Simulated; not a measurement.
Species: sum formula SnH₂Cl₂, charge 0, multiplicity 1. SMILES: [Cl][SnH2][Cl]

Atoms: Cl1, Sn2, Cl3, H4, H5. Bonds: Cl1-Sn2, Sn2-Cl3, Sn2-H4, Sn2-H5.

Optimised bond lengths (Å) and angles (degrees) at several levels: HF/def2-TZVP with the program; B3LYP-D3(BJ)/def2-TZVP with the program; PBE0/def2-TZVP with the program.

```
coordinate   HF/def2-TZVP  B3LYP-D3(BJ)/def2-TZVP  PBE0/def2-TZVP
-----------  ------------  ----------------------  --------------
Cl1-Sn2             2.319                   2.338           2.317
Sn2-Cl3             2.319                   2.338           2.317
Sn2-H4              1.689                   1.699           1.695
Cl1-Sn2-Cl3         106.9                   106.6           106.7
Cl1-Sn2-H4          108.1                   107.8           107.8
H4-Sn2-H5           117.3                   118.6           118.5
```
